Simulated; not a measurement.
The fermium ion Fm29+, configuration [Kr] 4d10 4f14 5s1.75 5p6 5d3 6p0.25 (fractional occupations, a model configuration).

All-electron calculation, Dirac Kohn-Sham, Wu-Cohen GGA, spin-unpolarised, spherical densities, finite nucleus; open shells are shared between the two j in proportion to 2j + 1; Fermi nuclear charge, rms radius 5.89 fm (estimated from 0.836 A^(1/3) + 0.57 fm). Program: a radial shooting solver on a logarithmic mesh with Libxc functionals.

Energy parts (eV):
part                       energy
total                  -939502.91
kinetic                1211661.30
electron-nucleus      -2421680.40
Hartree                 284788.48
exchange-correlation    -14272.29

Orbitals (lengths in bohr, moments of r in powers of bohr; r(max) is where P^2 peaks; r(90%) holds 90 % of the orbital's charge):
orbital,occ.,eigenvalue (eV),r(90%),r(max)
1s1/2,2,-142961.3,0.0225,0.006923
2s1/2,2,-28257.73,0.0789,0.04254
2p1/2,2,-27401.62,0.0677,0.02951
2p3/2,4,-21554.50,0.0828,0.03955
3s1/2,2,-7923.931,0.192,0.1207
3p1/2,2,-7522.954,0.183,0.1110
3p3/2,4,-6143.811,0.211,0.1306
3d3/2,4,-5511.545,0.188,0.09974
3d5/2,6,-5246.236,0.196,0.1048
4s1/2,2,-2692.204,0.398,0.2668
4p1/2,2,-2504.666,0.398,0.2618
4p3/2,4,-2125.148,0.450,0.2985
4d3/2,4,-1828.568,0.450,0.2847
4d5/2,6,-1760.522,0.465,0.2948
4f5/2,6,-1371.161,0.452,0.2447
4f7/2,8,-1351.906,0.459,0.2490
5s1/2,1.75,-1182.282,0.756,0.5314
5p1/2,2,-1100.895,0.775,0.5390
5p3/2,4,-985.4355,0.855,0.6020
5d3/2,1.2,-859.8428,0.899,0.6211
5d5/2,1.8,-839.6001,0.921,0.6381
5f5/2,0,-686.1037,0.996,0.6665
5f7/2,0,-680.8282,1.00,0.6737
6s1/2,0,-662.5310,1.27,0.9437
6p1/2,0.0833333,-624.4074,1.31,0.9705
6p3/2,0.166667,-575.9578,1.42,1.060
6d3/2,0,-516.0695,1.50,1.121
6d5/2,0,-507.1740,1.53,1.144
7p1/2,0,-406.8281,1.98,1.542
7p3/2,0,-381.0850,2.10,1.653

The highest occupied level is 6p3/2 at -575.96 eV. The configuration is held as typed, so some empty levels lie below it. The electron density at the nucleus is 1.216e+07 e/bohr^3. The density falls to 0.001 e/bohr^3 at r = 1.65 bohr.

The calculation behind this needed 0.26 s (wall time) on one thread (processor not recorded).
